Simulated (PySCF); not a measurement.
These compounds are isomers of formula C6H8N2O.

A. 2-ethoxypyrazine (CCOc1cnccn1)
B. SMILES Cc1cnn(C)c1C=O
C. `COc1cc(C)cnn1`
D. SMILES C1(C2CC2)=NN=C(C)O1

Spectrum 1. ¹H NMR (400 MHz, computed): δ 9.05 (s, 1H), 6.76 (s, 1H), 4.37 (s, 3H), 2.38 (s, 3H). ¹³C{¹H} NMR (computed): δ 171.2 (C), 152.0 (CH), 143.7 (C), 118.9 (CH), 56.8 (CH3), 20.8 (CH3).

Spectrum 2. ¹H NMR (400 MHz, computed): δ 8.55 (s, 1H), 8.44 (m, 1H), 8.37 (m, 1H), 4.43 (q, 2H), 1.54 (t, 3H). ¹³C{¹H} NMR (computed): δ 167.0 (C), 147.6 (CH), 142.0 (CH), 139.9 (CH), 66.2 (CH2), 16.6 (CH3).

Spectrum 3. ¹H NMR (400 MHz, computed): δ 10.36 (s, 1H), 7.30 (s, 1H), 4.23 (s, 3H), 2.54 (s, 3H). ¹³C{¹H} NMR (computed): δ 182.9 (CH), 141.3 (CH), 140.1 (C), 132.9 (C), 42.5 (CH3), 10.8 (CH3).

Spectrum 4. ¹H NMR (400 MHz, computed): δ 2.54 (s, 3H), 2.44 (m, 1H), 1.06 (m, 2H), 0.94 (m, 2H). ¹³C{¹H} NMR (computed): δ 175.2 (C), 168.0 (C), 13.6 (CH3), 10.8 (CH), 10.8 (CH2).

[PySCF 2.14: GFN2-xTB geometry; NMR shieldings at PBE0/pcSseg-1/GIAO; relativity neglected; equivalent nuclei averaged; no solvent; a single conformation]

Referencing at the same level of theory: ¹H (σref 31.72), ¹³C (σref 186.93) against TMS. Where no couplings were computed, multiplicities follow the n + 1 count of equivalent neighbours, and m marks all less simple cases (inequivalent or close neighbours, rings, F or P nearby). Shifts are as computed. Against solution values, carbons near 30 ppm lie about +3 ppm off and those near 130 ppm about +5 ppm. Of 1211 compounds with measured shifts, 218 miss one by over three times the rms of a fit or turn the order of signals round; such compounds aren't used in these exercises.

Match each spectrum to its structure.

## Answers

1–C, 2–A, 3–B, 4–D.

- Spectrum 1 (C): 6 ¹³C signals; δC 171.2 is an aromatic carbon bearing oxygen; δC 152.0 is an aromatic CH next to a ring nitrogen.
- Spectrum 2 (A): 6 ¹³C signals; δC 167.0 is an aromatic carbon bearing oxygen; δC 147.6 is an aromatic CH next to a ring nitrogen.
- Spectrum 3 (B): 6 ¹³C signals; δC 182.9 is an aldehyde carbonyl carbon; δC 141.3 is an aromatic CH next to a ring nitrogen.
- Spectrum 4 (D): 5 ¹³C signals; δC 13.6 is a methyl carbon on an aromatic ring; δC 10.8 is a three-membered-ring carbon.

Timing: 4 timed runs behind this (PBE0/pcSseg-1 NMR shielding; inputs of 17 atoms) took 77 s to 1.7 min of wall time each, on one thread (processor not recorded).
